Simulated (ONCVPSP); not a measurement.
## Am ONCV: all-electron and pseudo phase curves

Am (Z = 95), optimised norm-conserving Vanderbilt (ONCV), made with ONCVPSP 4.0.1 (PBE, scalar-relativistic). Core [Xe] 4f14 5d10, reference 5f6 6s2 6p6 6d1 7s2. Waves: 6s+7s: rc 2.30 bohr, ncon 4, nbas 8, qcut 6.1 1/bohr, 2 projectors; 6p: rc 2.75 bohr, ncon 4, nbas 7, qcut 6.2 1/bohr, 1 projector; 6d: rc 3.65 bohr, ncon 4, nbas 9, qcut 5.1 1/bohr, 2 projectors, debl 3.8 Ha; 5f: rc 1.55 bohr, ncon 4, nbas 9, qcut 12.6 1/bohr, 2 projectors, debl 2.9 Ha. Local part: polynomial inside 1.15 bohr (lpopt 5, dvloc0 0 Ha). Core correction: Teter function, fcfact 2.75, rcfact 1.3.

The phase is arctan(r·R′/R) of the radial function R(r), unwrapped; energies in Ha, scanned from -3 to 5 Ha. A pole is an energy at which the radial function vanishes at the test radius. The pseudo phase is shifted by a multiple of π to meet the all-electron one at the reference energy, and phase errors are pseudo minus all-electron; the curves can meet again beyond the range given. Levels narrower than the energy grid can be missing from the lists of poles.

Task: For each channel, where are the poles, and over which energies does the pseudopotential scatter like the atom?

Result:

```csv
channel,radius (bohr),reference energy (Ha),"poles, all-electron","poles, pseudo",unbroken range about the reference energy with phases within 0.05 rad,phase error 1 Ha above the reference energy (rad)
s,2.34,-0.16,"-1.82, 3.22","-1.82, 3.15",below 4.7,-0.001
p,2.78,-0.93,"-0.78, 2.62","-0.78, 2.29",below 0.2,-0.021
d,3.71,-0.08,"0.11, 1.83, 4.59","0.11, 1.78, 4.62",below 0.6,-0.052
f,1.58,-0.22,0.71,0.71,the whole range,+0.000
```

Note: ghosts flagged at negative energy: s at -222.0 eV, p at -92.2 eV; GHOST(+) flagged for d at 106.4 eV. A true bound ghost makes a file unfit for plane-wave use.

Phases in the d channel:

```tsv
E (Ha)	all-electron	pseudo
-2.98	1.445	1.445
-2.76	1.440	1.440
-2.54	1.433	1.433
-2.32	1.425	1.425
-2.10	1.417	1.417
-1.88	1.406	1.406
-1.66	1.393	1.393
-1.44	1.376	1.376
-1.22	1.354	1.354
-1.00	1.323	1.322
-0.78	1.273	1.272
-0.56	1.177	1.176
-0.34	0.883	0.881
-0.12	-0.854	-0.855
0.10	-1.553	-1.554
0.32	-1.779	-1.786
0.54	-2.123	-2.161
0.76	-3.471	-3.622
0.98	-4.322	-4.361
1.20	-4.526	-4.544
1.42	-4.617	-4.629
1.64	-4.674	-4.684
1.86	-4.718	-4.728
2.08	-4.760	-4.771
2.30	-4.810	-4.824
2.52	-4.886	-4.909
2.74	-5.058	-5.114
2.96	-5.938	-6.205
3.18	-7.386	-7.421
3.40	-7.637	-7.642
3.62	-7.724	-7.725
3.84	-7.771	-7.772
4.06	-7.802	-7.799
4.28	-7.826	-7.823
4.50	-7.846	-7.843
4.72	-7.865	-7.862
4.94	-7.884	-7.881
```

The phases are scanned on a grid, which can step over a narrow ghost, so a range of agreement may be shorter than given.

Run time: the ONCVPSP run behind this took 11 s (wall time) on one thread (processor not recorded).
